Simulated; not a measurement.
Correlation energies from several functionals, in hartree. Species: Ga30+ 1s1; Cu [Ar] 3d10 4s1. Calculated with a radial shooting solver on a logarithmic mesh with Libxc functionals: non-relativistic Kohn-Sham, exchange-only B88, spin-polarised, spherical densities, point nucleus. Every spin shell is full or empty, so the densities are truly spherical. Functionals are evaluated on that one density, not self-consistently.

| functional | Ga30+ | Cu |
|---|---|---|
| PW92 | -0.066028 | -2.5412 |
| PZ | -0.066844 | -2.5363 |
| Chachiyo | -0.065766 | -2.5012 |
| PBE | -0.0060422 | -1.3387 |
| PBEsol | -0.0086474 | -1.5364 |
| LYP | 0 | -1.3676 |
| P86 | -0.041325 | -1.5224 |
| PW91 | -0.010988 | -1.4538 |
| AM05 | -0.057545 | -2.3380 |
| OP (B88) | 0 | -1.3164 |
| revTPSS | 0 | -1.3642 |
| SCAN | 0 | -1.3630 |
| B95 | 0 | -1.5965 |
| Tao-Mo | 0 | -1.2751 |

Time and hardware: of two timed runs behind this, the shorter needed 0.08 s of wall time and the longer 0.28 s, on one thread (processor not recorded).
